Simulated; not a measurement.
Family: Ge29H36 with surface Ge-H replaced by Ge-CH3. Isolated molecules, 0 K electronic values unless said otherwise. Each species was relaxed from one start; no search for lower structures was made at this level. All members: neutral, multiplicity 1. Level: PBE-D3(BJ)/def2-SVP.

```tsv
species	k (number of CH3 groups)	HOMO–LUMO gap (eV)
Ge29H36 nanodot	0	3.88
Ge29H35(CH3)1 nanodot, groups spread as far apart as possible	1	3.86
Ge29H34(CH3)2 nanodot, groups spread as far apart as possible	2	3.85
Ge29H30(CH3)6 nanodot, groups spread as far apart as possible	6	3.82
Ge29H27(CH3)9 nanodot, groups spread as far apart as possible	9	withheld
Ge29H24(CH3)12 nanodot, groups spread as far apart as possible	12	3.75
```

Q: Fit HOMO–LUMO gap = a + b·x to the 5 complete rows by least squares, with x = k, the number of CH3 groups. Give a, b and the rms residual, and predict the withheld value.

A: Means of the 5 rows: x̄ = 4.2, ȳ = 3.832 eV. Σ(x − x̄)² = 96.8 and Σ(x − x̄)(y − ȳ) = -0.992, so b = -0.010 and a = ȳ − b·x̄ = 3.874 eV. The rms residual is 0.005 eV. At x = 9 the line gives 3.78 eV. The run for Ge29H27(CH3)9 nanodot, groups spread as far apart as possible gave 3.79 eV, so the line is off by 0.01 eV, within twice the rms residual.

Codes: unnamed code.
